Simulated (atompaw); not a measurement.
**How hard is this Xe PAW (atompaw) potential?**

- Element: Xe (Z = 54)
- Generator: atompaw 4.2.0.5
- Type: PAW
- Functional: PBE
- Relativity: non-relativistic
- Frozen core: [Kr]
- Valence charge: 18
- Reference configuration: 4d10 5s2 5p6
- Partial waves: 5s (bound): rc 1.45 bohr; 5s channel at 1.5 Ry: rc 2.00 bohr; 5p (bound): rc 2.00 bohr; 5p channel at 1.75 Ry: rc 2.00 bohr; 4d (bound): rc 1.05 bohr; 4d channel at -4.15 Ry: rc 1.05 bohr
- Local potential: bessel scheme, radius 1.80 bohr
- Core correction: smooth core density matched at 1.30 bohr
- Augmentation charge: besselshape compensation charge, radius 1.90 bohr; PAW radius 2.00 bohr; waves and projectors: custom rrkj gramschmidtortho

The pseudo-atom Hamiltonian at the reference potential is diagonalised in spherical Bessel functions j_l(qr) that vanish at 20 bohr, with q² up to the cutoff. All-electron valence levels (Ry): 5s -1.3293, 5p -0.6093, 4d -4.5680.

Problem. How do the lowest levels (Ry) of each channel move with the cutoff, and are there ghosts?

Solution.

```
cutoff (Ry)     s #1     s #2     p #1    p #2     d #1    d #2    f #1  Σ f·Δε (mRy)
          8  -1.3031  -0.0300  -0.6072  0.0292  -0.1855  0.0739  0.1168       43891.6
         18  -1.3261  -0.0307  -0.6091  0.0291  -1.2270  0.0694  0.1168       33418.4
         35  -1.3286  -0.0308  -0.6093  0.0291  -2.9180  0.0669  0.1168       16502.4
         55  -1.3290  -0.0308  -0.6093  0.0291  -4.2331  0.0646  0.1168        3350.3
         80  -1.3292  -0.0308  -0.6093  0.0291  -4.5426  0.0640  0.1168         255.9
        120  -1.3292  -0.0308  -0.6093  0.0291  -4.5662  0.0639  0.1168          18.9
        200  -1.3292  -0.0308  -0.6093  0.0291  -4.5679  0.0639  0.1168           1.9
        350  -1.3292  -0.0308  -0.6093  0.0291  -4.5681  0.0639  0.1168           0.1
        400  -1.3292  -0.0308  -0.6093  0.0291  -4.5681  0.0639  0.1168           0.0
```

Result: no extra level below or beside the all-electron valence levels (s, p, d, f tested); 10 mRy is reached at 140 Ry and 1 mRy at 260 Ry.

Timing: the atompaw run behind this took 0.63 s (wall time) on one thread (processor not recorded).
